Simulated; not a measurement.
Reaction (formal loss of a carbene): `C[SiH](Cl)[SiH2][AlH2]` → `[AlH2][SiH2][SiH2]Cl` + `[CH2]` (triplet)

Calculated with an electronic-structure code (gas phase, PBE0-D4/def2-TZVP geometries, no zero-point term in ΔE). CCSD(T)/CBS is the MP2 limit (def2-TZVPP, def2-QZVPP) plus CCSD(T) − MP2 in def2-TZVPP, frozen cores. This one scheme is used for every species. DFT in def2-TZVPP. Triplets are unrestricted, without spin–orbit coupling. One conformer a species, not always the lowest. Close contacts that the SMILES don't draw, and that count in the energies: Al···Cl 2.52 Å in `C[SiH](Cl)[SiH2][AlH2]`; Cl···Al 2.53 Å in `[AlH2][SiH2][SiH2]Cl`.

```
             level  ΔE (eV)
            PBE-D4     5.12
           PBE0-D4     5.03
            B2PLYP     4.92
               PBE     5.03
    MP2/def2-TZVPP     5.08
SCS-MP2/def2-TZVPP     5.04
CCSD(T)/def2-TZVPP     4.91
     MP2/CBS(def2)     5.21
```

Question: What does CCSD(T)/CBS give? (Best estimate.)

Answer: the program gave: +5.04 eV. The listed levels differ from it by 0.08, -0.01, -0.12, -0.01, 0.04, 0.00, -0.13, 0.17 eV.

Largest T1 diagnostic among the species: 0.012.

The D4 term adds +0.14 eV with B3LYP and +0.08 eV with PBE0; it sums over pairs of atoms, weighted by their polarisabilities, and B3LYP, whose exchange is more repulsive, gets the larger term. In def2-TZVPP, CCSD(T) changes the Hartree–Fock value by +1.48 eV (the triples alone add +0.13 eV) and MP2 changes it by +1.65 eV.

B3LYP here is the variant with VWN-RPA as its local correlation; programs differ in this.

CCSD(T)/CBS has its own doubt, a few kJ/mol and more with outer-core shells, so smaller differences from it don't rank the levels.

Wall-clock times of runs on species here (3 to 13 atoms): PBE-D4/def2-TZVPP single point (3 runs), 0.5 to 4.1 s each on 2 to 4 threads; CCSD(T)/def2-QZVPP single point, 5.5 s on 2 threads; MP2/def2-QZVPP single point (2 runs), 26 to 30 s each on 2 to 4 threads; CCSD(T)/def2-TZVPP single point (3 runs), 1 s to 6.7 min each on 2 to 4 threads. They ran on various AMD EPYC, Arm Neoverse and Intel Xeon processors. The hosts were shared with other jobs. The program was a development build.
